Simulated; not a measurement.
Isoelectronic series with 13 electrons, each ion in its NIST ground configuration. All-electron calculation, scalar-relativistic Kohn-Sham, PBE, spin-polarised, spherical densities, point nucleus; open shells are filled with parallel spins first (spin-orbit coupling, left out, can overturn this in heavy ions). Program: a radial shooting solver on a logarithmic mesh with Libxc functionals. Total energies (hartree) and orbital eigenvalues (hartree) (* marks an orbital that is empty in some or all of the ions):

| ion | configuration | E (hartree) | 3p down* | 3p up | 3s down | 3s up |
|---|---|---|---|---|---|---|
| Al | [Ne] 3s2 3p1 | -242.69177 | -0.08171 | -0.11062 | -0.26759 | -0.29568 |
| Sc8+ | [Ne] 3s2 3p1 | -741.41888 | -6.11873 | -6.22378 | -6.98090 | -7.08894 |
| Cu16+ | [Ne] 3s2 3p1 | -1525.58294 | -19.52189 | -19.69519 | -21.12993 | -21.30668 |
| Rb24+ | [Ne] 3s2 3p1 | -2602.54750 | -40.21352 | -40.45470 | -42.75357 | -42.99815 |
| Rh32+ | [Ne] 3s2 3p1 | -3983.18387 | -68.30038 | -68.60999 | -72.11545 | -72.42851 |
| I40+ | [Ne] 3s2 3p1 | -5682.19632 | -103.9473 | -104.3264 | -109.6045 | -109.9874 |
| Pm48+ | [Ne] 3s2 3p1 | -7718.9726 | -147.3681 | -147.8181 | -155.7519 | -156.2066 |
| Tm56+ | [Ne] 3s2 3p1 | -10118.9196 | -198.8263 | -199.3490 | -211.2706 | -211.7993 |
| Ir64+ | [Ne] 3s2 3p1 | -12915.5566 | -258.6378 | -259.2355 | -277.1194 | -277.7249 |
| At72+ | [Ne] 3s2 3p1 | -16153.9192 | -327.1765 | -327.8517 | -354.6080 | -355.2932 |
| Np80+ | [Ne] 3s2 3p1 | -19896.4069 | -404.8788 | -405.6349 | -445.5773 | -446.3450 |
| Md88+ | [Ne] 3s2 3p1 | -24233.6407 | -492.2505 | -493.0916 | -552.7308 | -553.5835 |
| Mt96+ | [Ne] 3s2 3p1 | -29306.9086 | -589.8708 | -590.8019 | -680.3156 | -681.2536 |

Timing: 13 timed runs behind this needed 0.16 to 5.3 s of wall time each (median 0.18 s), on one thread of Arm Neoverse N1. The hosts were shared with other jobs, which can slow a run.
